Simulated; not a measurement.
Nudged elastic band run: GeH5O

input.yaml

```yaml
crystal:
  periodic: [false, false, false]
  atoms:
    - { symbol: Ge, position_ang: [0.030493, -0.00668, -0.325587] }
    - { symbol: H, position_ang: [0.14541, 0.221718, 1.188235] }
    - { symbol: H, position_ang: [1.406816, -0.021171, -0.984315] }
    - { symbol: H, position_ang: [-0.863676, 1.079993, -0.939565] }
    - { symbol: O, position_ang: [-0.660127, -1.601931, -0.643148] }
    - { symbol: H, position_ang: [-1.529068, -1.769694, -0.31421] }
    - { symbol: H, position_ang: [0.079751, 0.008264, 5.139789] }
magnetization:
  spin_polarized: true
  initial_magnetization: 1
basis:
  gaussian: { orbitals: def2-SVP }
hamiltonian:
  xc: hf
neb:
  order_check: false
  images: 7
  f_tol: 0.5
  max_iterations: 60
  final_atoms:
    - { symbol: Ge, position_ang: [-0.08882267, 0.40840011, -0.89148971] }
    - { symbol: H, position_ang: [-0.00376125, -0.60160521, 2.93262685] }
    - { symbol: H, position_ang: [1.4298896, 0.31762446, -1.08565862] }
    - { symbol: H, position_ang: [-0.84281967, 0.15293978, -2.21514496] }
    - { symbol: O, position_ang: [-0.48963188, -0.86461385, 0.27604273] }
    - { symbol: H, position_ang: [-1.40800236, -1.02234684, 0.43418841] }
    - { symbol: H, position_ang: [0.01274723, -0.47989945, 3.6706343] }
  initial_path:
    images:
      - { positions_ang: [[0.030493, -0.00668, -0.325587], [0.14541, 0.221718, 1.188235], [1.406816, -0.021171, -0.984315], [-0.863676, 1.079993, -0.939565], [-0.660127, -1.601931, -0.643148], [-1.529068, -1.769694, -0.31421], [0.079751, 0.008264, 5.139789]] }
      - { positions_ang: [[0.02218552, -0.00563763, -0.24490903], [0.1107011, 0.16846878, 1.34044268], [1.41915494, -0.01679978, -0.86989422], [-0.83205888, 1.12450002, -0.83546332], [-0.70444676, -1.5643546, -0.62709454], [-1.46863529, -1.80555361, -0.18598286], [0.06269836, 0.00987583, 4.5441003]] }
      - { positions_ang: [[0.01387804, -0.00459526, -0.16423107], [0.07599221, 0.11521955, 1.49265037], [1.43149387, -0.01242855, -0.75547344], [-0.80044175, 1.16900703, -0.73136165], [-0.74876652, -1.52677821, -0.61104109], [-1.40820258, -1.84141323, -0.05775572], [0.04564573, 0.01148765, 3.9484116]] }
      - { positions_ang: [[0.00557056, -0.00355289, -0.0835531], [0.04128331, 0.06197033, 1.64485805], [1.44383281, -0.00805733, -0.64105266], [-0.76882463, 1.21351405, -0.62725997], [-0.79308628, -1.48920181, -0.59498763], [-1.34776986, -1.87727284, 0.07047141], [0.02859309, 0.01309948, 3.3527229]] }
      - { positions_ang: [[-0.00273692, -0.00251051, -0.00287514], [0.00657441, 0.00872111, 1.79706574], [1.45617174, -0.0036861, -0.52663189], [-0.73720751, 1.25802107, -0.52315829], [-0.83740604, -1.45162541, -0.57893418], [-1.28733715, -1.91313245, 0.19869855], [0.01154046, 0.0147113, 2.7570342]] }
      - { positions_ang: [[-0.02425836, 0.10021714, -0.22502878], [0.0039905, -0.14386047, 2.08095602], [1.44960121, 0.07664154, -0.66638857], [-0.76361055, 0.98175075, -0.94615496], [-0.7504625, -1.30487252, -0.36518995], [-1.31750345, -1.69043605, 0.25757101], [0.01184215, -0.10894138, 2.98543423]] }
      - { positions_ang: [[-0.04577979, 0.2029448, -0.44718242], [0.00140658, -0.29644205, 2.3648463], [1.44303067, 0.15696918, -0.80614525], [-0.79001359, 0.70548043, -1.36915162], [-0.66351896, -1.15811963, -0.15144572], [-1.34766975, -1.46773965, 0.31644348], [0.01214384, -0.23259407, 3.21383425]] }
      - { positions_ang: [[-0.06730123, 0.30567245, -0.66933606], [-0.00117733, -0.44902363, 2.64873658], [1.43646014, 0.23729682, -0.94590194], [-0.81641663, 0.4292101, -1.79214829], [-0.57657542, -1.01136674, 0.0622985], [-1.37783605, -1.24504325, 0.37531594], [0.01244554, -0.35624676, 3.44223427]] }
      - { positions_ang: [[-0.08882267, 0.40840011, -0.89148971], [-0.00376125, -0.60160521, 2.93262685], [1.4298896, 0.31762446, -1.08565862], [-0.84281967, 0.15293978, -2.21514496], [-0.48963188, -0.86461385, 0.27604273], [-1.40800236, -1.02234684, 0.43418841], [0.01274723, -0.47989945, 3.6706343]] }
```

Run as:

```bash
$ dft run input.yaml --threads 1 --pin off --max-ram 2048MiB --backend cpu --events-out ev --progress --plain --runs-dir out
```

Output, in part (warnings, iteration lines, the closing report on the highest movable image, with atoms numbered from 0):

```
NEB end point (image 0): max|allowed force component| = 6.490e-3 eV/Å (the criterion of neb.relax_end_points is 1.000e-1)
NEB end point (image 8): max|allowed force component| = 3.058e-2 eV/Å (the criterion of neb.relax_end_points is 1.000e-1)
NEB iter   1: max|band force component| = 1.065e1 eV/Å  barrier→ = 2.1459 eV  barrier← = 2.6696 eV  Δτ_max = 0.2000 Å  (353 SCF iters)
NEB iter   2: max|band force component| = 4.453e0 eV/Å  barrier→ = 0.4162 eV  barrier← = 0.9399 eV  Δτ_max = 0.2000 Å  (241 SCF iters)
NEB iter   3: max|band force component| = 2.361e0 eV/Å  barrier→ = 0.1798 eV  barrier← = 0.7035 eV  Δτ_max = 0.2000 Å  (244 SCF iters)
NEB iter   4: max|band force component| = 2.598e0 eV/Å  barrier→ = 0.2390 eV  barrier← = 0.7626 eV  Δτ_max = 0.1012 Å  (245 SCF iters)
NEB iter   5: max|band force component| = 6.969e-1 eV/Å  barrier→ = 0.2899 eV  barrier← = 0.8135 eV  Δτ_max = 0.1984 Å  (259 SCF iters)
NEB iter   6: max|band force component| = 2.060e0 eV/Å  barrier→ = 0.2195 eV  barrier← = 0.7432 eV  Δτ_max = 0.1020 Å  (260 SCF iters)
NEB iter   7: max|band force component| = 4.047e-1 eV/Å  barrier→ = 0.1982 eV  barrier← = 0.7218 eV  CI = image 3  Δτ_max = 0.0000 Å  (545 SCF iters)
Total energy: -58578.83842601 eV, -2152.7326059931 hartree
Atom 0 at     0.024830     0.097067    -0.072748 Å, force    -0.050191    -0.045685    -0.065141 eV/Å
Atom 1 at     0.107299     0.251892     1.454515 Å, force     0.105844     0.211699    -0.279874 eV/Å
Atom 2 at     1.422131    -0.057761    -0.676995 Å, force     0.009141    -0.010216    -0.012906 eV/Å
Atom 3 at    -0.708746     1.276079    -0.716915 Å, force     0.000184    -0.035387     0.010723 eV/Å
Atom 4 at    -0.908988    -1.379475    -0.366567 Å, force     0.039518     0.069762     0.041158 eV/Å
Atom 5 at    -1.101933    -1.879130     0.411706 Å, force    -0.037223    -0.059535    -0.088478 eV/Å
Atom 6 at    -0.224994    -0.398174     3.088203 Å, force    -0.067273    -0.130638     0.394518 eV/Å
Dipole moment:     0.102094     0.100771     0.291553 e Å
```

It converged. The threshold of 0.5 eV/Å is loose, so the images may lie well off the minimum-energy path. The order of the point at the top wasn't checked.

Final band (atoms are numbered from 1 in the order of the input):

```json
{"image": "0", "path coordinate (Å)": "0.00", "energy (kcal/mol)": "0.0", "Ge1–H2 (Å)": "1.54", "H2–H7 (Å)": "3.96"}
{"image": "1", "path coordinate (Å)": "0.81", "energy (kcal/mol)": "0.1", "Ge1–H2 (Å)": "1.54", "H2–H7 (Å)": "3.10"}
{"image": "2", "path coordinate (Å)": "1.63", "energy (kcal/mol)": "0.9", "Ge1–H2 (Å)": "1.54", "H2–H7 (Å)": "2.43"}
{"image": "3", "path coordinate (Å)": "2.44", "energy (kcal/mol)": "4.6", "Ge1–H2 (Å)": "1.54", "H2–H7 (Å)": "1.79"}
{"image": "4", "path coordinate (Å)": "3.26", "energy (kcal/mol)": "-1.9", "Ge1–H2 (Å)": "2.36", "H2–H7 (Å)": "0.78"}
{"image": "5", "path coordinate (Å)": "4.08", "energy (kcal/mol)": "-8.7", "Ge1–H2 (Å)": "2.88", "H2–H7 (Å)": "0.75"}
{"image": "6", "path coordinate (Å)": "4.90", "energy (kcal/mol)": "-10.8", "Ge1–H2 (Å)": "3.30", "H2–H7 (Å)": "0.75"}
{"image": "7", "path coordinate (Å)": "5.72", "energy (kcal/mol)": "-11.9", "Ge1–H2 (Å)": "3.58", "H2–H7 (Å)": "0.75"}
{"image": "8", "path coordinate (Å)": "6.54", "energy (kcal/mol)": "-12.1", "Ge1–H2 (Å)": "3.96", "H2–H7 (Å)": "0.75"}
```

Time of the run: 41 s on 1 thread of Intel(R) Xeon(R) 6975P-C (Granite Rapids), with other jobs on the host, peak memory 0.17 GiB.
